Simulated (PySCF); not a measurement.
C4H16CuN4 (SMILES C1C[NH2]->[Cu+2]2(<-[NH2]1)<-[NH2]CC[NH2]->2), charge +2, doublet, geometry from GFN2-xTB (such geometries of metal compounds can be far from the true shape). Base run: DF-TPSS/6-31G (PySCF).

Input for PySCF:
```python
from pyscf import gto, scf, dft

mol = gto.Mole()
mol.atom = '''
    Cu    0.00000000   -0.00000000   -0.00000000
    C     0.50924227    2.82251707    0.31848481
    C     1.75678233    2.26313967   -0.34536581
    N     1.88318899    0.85075420    0.06750223
    N    -0.62703332    1.96844581   -0.08240354
    H     0.35017150    3.86557784    0.02853921
    H     0.60718824    2.78206317    1.40574021
    H     2.63982099    2.84488570   -0.06400837
    H     1.65693386    2.29932378   -1.43259865
    H     2.19234726    0.81236032    1.04071425
    H     2.60239690    0.39202038   -0.49142067
    H    -0.86614233    2.16405180   -1.05644653
    H    -1.44685370    2.20137426    0.47771289
    C    -1.75573471   -2.26714323   -0.32375933
    C    -0.51028989   -2.81851352    0.35064033
    N     0.62725138   -1.96927918   -0.05687932
    N    -1.88340706   -0.84992084    0.07178062
    H    -2.63966092   -2.84549740   -0.03822717
    H    -1.65248308   -2.31633277   -1.41016337
    H    -0.35033156   -3.86496613    0.07369633
    H    -0.61163902   -2.76505418    1.43702180
    H     0.86940547   -2.17652214   -1.02775847
    H     1.44530955   -2.19547320    0.50854851
    H    -2.19561041   -0.79988998    1.04349074
    H    -2.60085275   -0.39792144   -0.49484073
'''
mol.basis = '6-31g'
mol.charge = 2
mol.spin = 1
mol.verbose = 4
mol.build()

mf = dft.UKS(mol)
mf.xc = 'tpss'
mf = mf.density_fit(auxbasis='def2-universal-jkfit')
mf.kernel()
```

Each row names what was changed in the base input (with any setting that the change needs).

```json
[
 {"change": "base", "ΔE vs base (mEh)": "0.000", "grid points": "289648", "electrons on the grid": "95.00006", "outcome": "converged"},
 {"change": "grids.radi_method = gauss_chebyshev", "ΔE vs base (mEh)": "0.000", "grid points": "284032", "electrons on the grid": "95.00006", "outcome": "converged"},
 {"change": "grids.level = 5", "ΔE vs base (mEh)": "-", "grid points": "-", "electrons on the grid": "-", "outcome": "cut at the time limit"},
 {"change": "grids.radi_method = delley", "ΔE vs base (mEh)": "0.000", "grid points": "312520", "electrons on the grid": "95.00006", "outcome": "converged"},
 {"change": "grids.atom_grid = (75, 302)", "ΔE vs base (mEh)": "-0.046", "grid points": "362528", "electrons on the grid": "95.00011", "outcome": "converged"},
 {"change": "grids.level = 0", "ΔE vs base (mEh)": "-117.4", "grid points": "20936", "electrons on the grid": "95.05356", "outcome": "converged"},
 {"change": "grids.atom_grid = (30, 110)", "ΔE vs base (mEh)": "5.097", "grid points": "61560", "electrons on the grid": "95.00022", "outcome": "converged"},
 {"change": "grids.radi_method = mura_knowles", "ΔE vs base (mEh)": "0.000", "grid points": "277000", "electrons on the grid": "95.00006", "outcome": "converged"},
 {"change": "grids.level = 2", "ΔE vs base (mEh)": "-0.045", "grid points": "187792", "electrons on the grid": "95.00010", "outcome": "converged"}
]
```

Open shells are given as the SCF converged; they aren't shown to be the lowest states, and a large step between rows can be another state.
